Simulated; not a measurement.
The gradient vanishes at this geometry of CH3AlO.

```xyz
6

O     -1.6348     0.1587    -1.0878
C     -1.0516    -0.2217    -0.0819
Al     0.9481     0.1771     0.1198
H     -1.6494    -0.7835     0.6979
H      1.6402     0.9890    -1.0622
H      1.7475    -0.3196     1.4142
```
Charge 0, spin multiplicity 1.

Task: Minimum or saddle, according to PBE/def2-TZVP, restricted?

Result: First-order saddle, 76i cm⁻¹. Vibrational wavenumbers (cm⁻¹): 76i, 199, 440, 471, 612, 746, 766, 1337, 1647, 1853, 1894, 2650. The lowest imaginary mode moves mainly H6, H5. Stepping along it and relaxing lowers the energy by 7.21 kcal/mol: it rearranges (formed O1–Al3), and the point group is then Cs (minimum). Another start of this set ends at a different isomer ([CH2]1[O][AlH]1; Cs), 4.93 kcal/mol lower than that minimum. At the first point: The multiplicity was held at 1; other spin states were not compared, and one may lie lower.
